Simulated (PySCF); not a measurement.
FK, charge +1, doublet, at the geometry of the source list (a state made from the parent by changing its charge; the spin is typed, not shown lowest).

Here is a job for PySCF.
```python
from pyscf import gto, scf, dft

mol = gto.Mole()
mol.atom = '''
    K    -0.53980000   -0.44520000   -0.72920000
    F     0.53980000    0.44520000    0.72920000
'''
mol.basis = '6-31g'
mol.charge = 1
mol.spin = 1
mol.verbose = 4
mol.build()

mf = dft.UKS(mol)
mf.xc = 'lda,vwn'
mf = mf.density_fit(auxbasis='def2-universal-jkfit')
mf.kernel()
```

Question: Give the number of basis functions at the level DF-SVWN5/6-31G in PySCF.

Answer: 26

Question: What <S^2> does DF-SVWN5/6-31G give?

Answer: 0.751

Question: What is the computed nuclear repulsion energy (DF-SVWN5/6-31G)?

Answer: 44.7699 Eh

Question: What is the computed Mulliken (on the basis functions themselves) charges in atom order (DF-SVWN5/6-31G)?

Answer: K1 1.02, F2 -0.02

Question: Predict the total energy from DF-SVWN5/6-31G.

Answer: -697.0006 Eh

Question: Predict the HOMO energy from DF-SVWN5/6-31G.

Answer: -15.98 eV

These values belong to the state on which the SCF converged, which isn't shown to be the lowest.
